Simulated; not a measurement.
A set of 12 reactions (redistribution), with CCSD(T)/CBS values in kJ/mol:

```csv
reaction,ΔE
`[F][In]([SH])[Br]` + `[OH][In]([F])[SH]` → `[SH][In]([SH])[Br]` + `[OH][In]([F])[F]`,12.2
`Cl[SiH2]Cl` + `O[SiH](O)[NH][GeH3]` → `O[SiH](O)N[SiH](Cl)Cl` + GeH₄,-68.5
`[F][W](=[S])(=[S])[Cl]` + `[F][Hf]([F])([F])[Cl]` → `[S]=[W](=[S])([Cl])[Cl]` + `[F][Hf]([F])([F])[F]`,-31.9
`[CH3][Sb]([CH3])[SiH3]` + `BB(N)O` → `[CH3][Sb]([NH2])[SiH3]` + `BB(C)O`,102.3
`NB(F)[SiH2]Cl` + `COC1OB1F` → `FB1OC1[SiH2]Cl` + `COB(N)F`,-171.0
`F[CH](F)[GeH2][SiH3]` + `C[O][Mg][NH2]` → `[NH2][Mg][O][SiH3]` + `[CH3][GeH2][CH](F)F`,-197.9
`C[O][Sc]([OH])[OH]` + `C[SiH2]F` → `[CH3][Sc]([OH])[OH]` + `CO[SiH2]F`,87.3
`[SiH3]B[CH2][InH2]` + `B[SiH2]CBr` → `[SiH3]BCBr` + `B[SiH2][CH2][InH2]`,28.5
`[OH][Ge][F]` + `CC(C)OBS` → `CC(C)[O][Ge][OH]` + `FBS`,36.1
`[OH][AlH][NH][SiH3]` + `[O]=[W](=[O])([Cl])[Cl]` → `[SiH3][NH][AlH][Cl]` + `[O]=[W](=[O])([OH])[Cl]`,-8.0
`[SiH3][AlH][PH2]` + `C=N[SiH2]NC` → `C=N[SiH2][AlH][SiH3]` + `CNP`,137.2
`N[SiH](S)CCl` + `C[SiH2]P` → `C[SiH](N)S` + `P[SiH2]CCl`,5.6
```

Program: an electronic-structure code. Geometries: PBE0-D4/def2-TZVP. ΔE: electronic, gas phase. CBS: MP2 limit from def2 TZ/QZ plus the TZ coupled-cluster correction, frozen cores. This one scheme is used for every species. Functionals use def2-TZVPP. B3LYP here is the variant with VWN-RPA as its local correlation; programs differ in this. def2 core potentials past Kr. For Br, Ge, Hf, In, Mg, Sb, Sc, W outer-core shells are correlated without core-valence functions, which leaves a few kJ/mol of doubt a bond. Scalar relativity is left out up to krypton. One conformer a species, not always the lowest. Close contacts that the SMILES don't draw, and that count in the energies: Br···B 2.29 Å in `[SiH3]BCBr`.

Question: Give the mean, mean absolute and largest difference (level minus CCSD(T)/CBS, kJ/mol) for: PBE-D4, r2SCAN-D4, PBE0-D4, ωB97X-V, ωB97M-V, B2PLYP, PBE, B3LYP, HF/def2-TZVPP, SCS-MP2/def2-TZVPP, CCSD/def2-TZVPP, CCSD(T)/def2-TZVPP, MP2/def2-QZVPP, SCS-MP2/def2-QZVPP. (Best estimate.)

Answer: The calculation gave: 
```
             level  mean  mean absolute  largest
            PBE-D4   4.3            9.0     31.3
         r2SCAN-D4   1.9            4.7     11.4
           PBE0-D4   2.1            6.2     21.9
           ωB97X-V   1.2            5.9     12.1
           ωB97M-V   0.6            3.6      9.6
            B2PLYP   1.4            2.5      6.0
               PBE   5.2            9.5     30.9
             B3LYP   3.0            5.8     13.7
     HF/def2-TZVPP  -2.1            8.0     18.8
SCS-MP2/def2-TZVPP  -0.9            4.3    -13.0
   CCSD/def2-TZVPP  -0.4            1.8     -4.2
CCSD(T)/def2-TZVPP   0.3            1.5     -2.7
    MP2/def2-QZVPP  -1.4            6.2    -21.8
SCS-MP2/def2-QZVPP  -1.2            4.4    -13.7
```

The largest T1 diagnostic in the set is 0.022, for `[O]=[W](=[O])([OH])[Cl]` (customary mark 0.02).

CCSD(T)/CBS is a level of theory with its own doubt, and the functionals carry their triple-zeta basis error, so these figures describe this set and don't rank the functionals.

Wall times of runs on species here (4 to 15 atoms): PBE-D4/def2-TZVPP single point (48 runs), 0.65 to 19 s each on 2 to 4 threads, plus one NVIDIA H100 GPU for 4 of the runs; r2SCAN-D4/def2-TZVPP single point (48 runs), 1.1 to 19 s each on 2 to 4 threads, plus one NVIDIA H100 GPU for 4 of the runs; wB97X-V/def2-TZVPP single point (48 runs), 1.8 to 33 s each on 2 to 4 threads, plus one NVIDIA H100 GPU for 4 of the runs; MP2/def2-QZVPP single point (44 runs), 3.2 to 54 s each on 2 to 4 threads, plus one NVIDIA H100 GPU for 5 of the runs; CCSD(T)/def2-QZVPP single point (4 runs), 9.5 s to 3.1 min each on 2 threads, plus one NVIDIA H100 GPU for 2 of the runs; PBE0-D4/def2-TZVP vibrational analysis (30 runs), 15 s to 6.4 min each on 2 to 4 threads. They ran on various AMD EPYC, Arm Neoverse and Intel Xeon processors (where recorded). Some hosts and some GPUs were shared, so the times are rough. The program was a development build.
